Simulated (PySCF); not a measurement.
Compound: C4H3NO3.
SMILES: `[O-][N+](=O)c1ccco1`

Level of theory: PBE0-D3(BJ)/def2-SVP geometry optimisation, gas phase in PySCF.

Take the most abundant isotopes and a rigid rotor. 

Problem. Give the principal moments of inertia and the rotational constants in MHz.

Solution. Ia = 91.99, Ib = 287.98, Ic = 379.96 u·Å²; 505379 MHz·u·Å²/I gives A = 5494, B = 1755, C = 1330 MHz.

Problem. What kind of rotor is it?

Solution. An asymmetric top. Ray's parameter κ = (2B − A − C)/(A − C) = -0.796; −1 is the prolate and +1 the oblate limit.

Problem. What does the inertial defect say?

Solution. Planar: Δ = Ic − Ia − Ib = -0.01 u·Å². For a rigid frame Δ = −2 Σ m c², so it vanishes when all atoms lie in the ab plane; here none is more than 0.01 Å from it.

Problem. Give the coordinates in the principal-axis frame, origin at the centre of mass.

Solution. The sense of each axis is arbitrary; atoms in the order of the calculation.
```tsv
atom	mass (u)	a (Å)	b (Å)	c (Å)
O1	15.995	1.867	1.095	-0.010
N2	14.003	1.372	-0.009	0.000
O3	15.995	1.966	-1.068	0.009
C4	12.000	-0.056	-0.099	0.001
C5	12.000	-0.872	-1.194	-0.006
C6	12.000	-2.192	-0.662	-0.005
C7	12.000	-2.049	0.700	0.004
O8	15.995	-0.751	1.043	0.007
H9	1.008	-0.546	-2.230	-0.013
H10	1.008	-3.128	-1.215	-0.011
H11	1.008	-2.760	1.522	0.009
```

Problem. List the rotational levels J(Ka,Kc) to J = 2 (MHz).

Solution. Above 0(0,0):
J = 1: 1(0,1) 3085, 1(1,1) 6824, 1(1,0) 7249
J = 2: 2(0,2) 9221, 2(1,2) 12569, 2(1,1) 13844, 2(2,1) 25061, 2(2,0) 25095
Those of J = 1 are B + C, A + C and A + B.

Problem. Predict some low-J microwave lines.

Solution. The dipole components are |μa| = 4.80 D, |μb| = 0.77 D, |μc| = 0.00 D; the mirror of this Cs structure is the ab plane, so μc vanishes by symmetry (the 0.01 D computed is a residue) and there are no c-type lines. Intensities carry the squares of the components, which stand as 1.00 : 0.03 (a : b). Some lines, for components of 0.1 D or more:

```
type  branch         J(Ka,Kc)    MHz  lower level (cm⁻¹)
   a       Q  3(1,2) ← 3(1,3)   2547               0.706
   a       R  1(0,1) ← 0(0,0)   3085               0.000
   b       Q  1(1,0) ← 1(0,1)   4164               0.103
   a       R  2(1,2) ← 1(1,1)   5745               0.228
   a       R  2(1,1) ← 1(1,0)   6595               0.242
   b       R  1(1,1) ← 0(0,0)   6824               0.000
   a       R  3(0,3) ← 2(0,2)   9120               0.308
   a       R  3(1,2) ← 2(1,1)   9870               0.462
   b       Q  2(2,0) ← 2(1,1)  11252               0.462
   b       R  3(1,3) ← 2(0,2)  11946               0.308
   b       R  2(2,1) ← 1(1,0)  17812               0.242
```

Problem. Estimate the classical rotational partition function at 50 K, 100 K and 200 K.

Solution. Point group Cs, symmetry number σ = 1; q = (√π/σ)·√((kT/h)³/(ABC)), k/h = 20836.6 MHz/K: 16600 at 50 K, 47100 at 100 K, 133000 at 200 K.

PBE0-D3(BJ)/def2-SVP frequencies: not computed here. No vibrational averaging or centrifugal distortion is included, and the geometry carries the error of its method. Quadrupole hyperfine structure (14N) is left out.

Conformer computed: `[O:1]=[N+:2]([O-:3])[c:4]1[cH:5][cH:6][cH:7][o:8]1`: O1–N2–C4–C5 179°.

The PBE0-D3(BJ)/def2-SVP geometry optimisation behind this (11 atoms in its input) needed 55 s of wall time on one thread of Arm Neoverse V2, with a peak memory of 0.49 GiB. The host was shared with other jobs.
